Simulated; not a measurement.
Two isomers of CH8AlNSi: A = `C[SiH](N)[AlH2]`, B = `C[NH][AlH][SiH3]`.

Computed with an electronic-structure code on PBE0-D4/def2-TZVP structures; ΔE is electronic, products minus reactants. CBS: MP2 limit from def2 TZ/QZ plus the TZ coupled-cluster correction, frozen cores. Functionals use def2-TZVPP. B3LYP here is the variant with VWN-RPA as its local correlation; programs differ in this. Each species was taken in one conformer, which may not be the lowest.

Task: Which is lower in electronic energy at CCSD(T)/CBS, and by how much? (An estimate is asked.)

Result: Computed: A, by 9.6 kJ/mol.

Task: Give E(B) − E(A) in kJ/mol with CCSD/def2-TZVPP, HF/def2-TZVPP, r2SCAN-D4, PBE-D4, MP2/def2-TZVPP, B3LYP, ωB97M-V. (An estimate is asked.)

Result: the program gave: CCSD/def2-TZVPP 5.9, HF/def2-TZVPP 9.5, r2SCAN-D4 6.2, PBE-D4 3.7, MP2/def2-TZVPP 10.1, B3LYP 2.9, ωB97M-V 11.0. None reverses the order clearly.

Largest T1 diagnostic: 0.013.

From PBE to PBE0 (25 % exact exchange), in def2-TZVPP and without D4, E(B) − E(A) moves by +4.9 kJ/mol.

Wall-clock times of runs on species here (12 atoms): PBE-D4/def2-TZVPP single point (2 runs), 1.9 to 2.6 s each; PBE0-D4/def2-TZVP vibrational analysis, 2.3 min. They ran on 4 threads of Arm Neoverse V1 or Intel Xeon Platinum 8375C. The hosts were shared, so the times are rough. The program was a development build.
